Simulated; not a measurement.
Species: No. Configuration: [Rn] 5f14 7s1 7p1 (not the ground configuration). Method: Dirac Kohn-Sham, LDA (Slater exchange, Perdew-Wang correlation), spin-unpolarised, spherical densities, finite nucleus; open shells fill j = l - 1/2 first; Fermi nuclear charge, rms radius 5.9 fm (estimated from 0.836 A^(1/3) + 0.57 fm); computed with a radial shooting solver on a logarithmic mesh with Libxc functionals.

Radial electron density D(r) = 4 pi r^2 rho(r):

r (bohr),D(r) (e/bohr)
0.0004924,17.13
0.000689,26.24
0.0009642,39.31
0.00136,57.84
0.001903,81.47
0.002663,109.6
0.003727,138.6
0.005257,161.8
0.007356,169.4
0.01029,159.7
0.0144,146.5
0.02016,155.6
0.02843,189.8
0.03979,199.9
0.05568,170.5
0.07791,178.6
0.1099,198.8
0.1538,143.6
0.2152,144.7
0.3011,129.9
0.4214,63.12
0.5944,54.75
0.8318,38.10
1.164,20.31
1.629,8.932
2.297,2.590
3.215,0.8662
4.499,0.4415
6.295,0.1672
8.809,0.03297
12.43,0.002446

D(r) has 5 maxima, at r = 0.00712, 0.0361, 0.102, 0.247, 0.544 bohr, and minima at 0.0155, 0.0633, 0.178, 0.519 bohr, inside which lie 2.13, 10.74, 30.25, 64.50 electrons.

Cost: the run behind this took 0.32 s of wall time on one thread (processor not recorded).
